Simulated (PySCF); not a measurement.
An unknown shows these calculated signals:

1H NMR (400 MHz, computed): δ 7.30 (s, 1H), 4.91 (sept, 1H), 2.56 (s, 3H), 1.47 (d, 6H).

13C{1H} NMR (computed): δ 148.9 (C), 122.5 (CH), 53.1 (CH), 26.4 (CH3), 13.5 (CH3).

Theory: PBE0/pcSseg-1 with gauge-including orbitals, geometry from GFN2-xTB, in PySCF (non-relativistic, a single conformation, gas phase, averaged over atoms made equivalent by symmetry, fast rotation or ring inversion).

Referencing at the same level of theory: TMS for 1H (σref 31.72), 13C (σref 186.93).

**Question.** Which of these does the molecule contain: an amide, a (CH3)2CH unit, a carboxylic acid, a benzene ring, a heteroaromatic ring?

**Answer.** 
- An amide: no.
- A (CH3)2CH unit: yes (δC 26.4, 53.1; δH 1.47 (d), 4.91 (sept)).
- A carboxylic acid: no.
- A benzene ring: no.
- A heteroaromatic ring: yes.

The data belong to `Cc1cn(C(C)C)nn1`, C₆H₁₁N₃; they needn't prove each group on their own.

Carbon signals by region: 2 in the sp2 and nitrile region (100–160 ppm), 1 at 50–100 ppm, 2 below 50 ppm.

Shifts are as computed. Against solution values, carbons near 30 ppm lie about +3 ppm off and those near 130 ppm about +5 ppm. Of 1211 compounds with measured shifts, 218 miss one by over three times the rms of a fit or turn the order of signals round; such compounds aren't used in these exercises. No couplings were computed; multiplicities are counted from neighbouring protons, with m where these are inequivalent, close in shift, in a saturated or five-membered ring or joined by F or P, and br s for small geminal =CH2 splittings.

The PBE0/pcSseg-1 NMR shielding run behind this (20 atoms in its input) took 1.7 min of wall time on one thread (processor not recorded).
